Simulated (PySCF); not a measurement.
**The 5-electron isoelectronic series, spin-free X2C**

All values are computed (PySCF 2.14, energy differences of UHF-based or UKS calculations, no spin-orbit coupling). Each ion has its own even-tempered basis scaled to its charge (18s13p5d5f4g for the first); frozen: nothing. Ionisation energies in eV, correlation energies of the ion in mhartree.

```tsv
ion	configuration	UHF	LDA	PBE	PBE0	r2SCAN	MP2 (all electrons)	E_corr MP2	NIST (with spin-orbit, Breit and QED)
Am⁹⁰⁺	[He] 2s2 2p1 (2P)	30867.7	30852.2	30870.6	30870.1	30875.9	30868.1	-265.2	34300 ± 300 (t)
Cm⁹¹⁺	[He] 2s2 2p1 (2P)	31597.1	31581.3	31600.0	31599.5	31605.4	31597.5	-267.0	35200 ± 300 (t)
Bk⁹²⁺	[He] 2s2 2p1 (2P)	32336.9	32320.9	32340.0	32339.4	32345.4	32337.3	-269.0	36200 ± 400 (t)
Cf⁹³⁺	[He] 2s2 2p1 (2P)	33087.5	33071.2	33090.6	33090.0	33096.1	33087.9	-271.1	37100 ± 400 (t)
Es⁹⁴⁺	[He] 2s2 2p1 (2P)	33848.8	33832.3	33852.0	33851.5	33857.7	33849.3	-273.3	38100 ± 400 (t)
Md⁹⁶⁺	[He] 2s2 2p1 (2P)	35404.5	35387.5	35407.9	35407.3	35413.7	35405.0	-278.4	40100 ± 400 (t)
No⁹⁷⁺	[He] 2s2 2p1 (2P)	36199.0	36181.8	36202.5	36201.9	36208.4	36199.5	-281.2	41200 ± 400 (t)
Lr⁹⁸⁺	[He] 2s2 2p1 (2P)	37004.8	36987.4	37008.4	37007.7	37014.4	37005.4	-284.3	42300 ± 500 (t)
Rf⁹⁹⁺	[He] 2s2 2p1 (2P)	37822.1	37804.5	37825.8	37825.1	37831.8	37822.7	-287.5	43400 ± 500 (t)
```

Task: Interpolate the row of Fm⁹⁵⁺.

Result: configuration [He] 2s2 2p1 (2P); UHF 34621.2; LDA 34604.4; PBE 34624.5; PBE0 34623.9; r2SCAN 34630.2; MP2 (all electrons) 34621.6; E_corr MP2 -275.7; NIST (with spin-orbit, Breit and QED) 39100 ± 400 (t).

Each ion has its own basis, so a series isn't perfectly smooth.

NIST values marked (s) are semi-empirical, (t) theoretical. Open shells are high-spin determinants of the terms that Hund's rules give.

MP2 underrates the 2s², 2p² near-degeneracy of four-electron ions.

Spin-orbit coupling of the open shells is absent from the calculated values and included in NIST's; it grows fast with Z.

At high Z the X2C-1e correlation energies are inflated by the missing two-electron picture change in the 1s pairs.
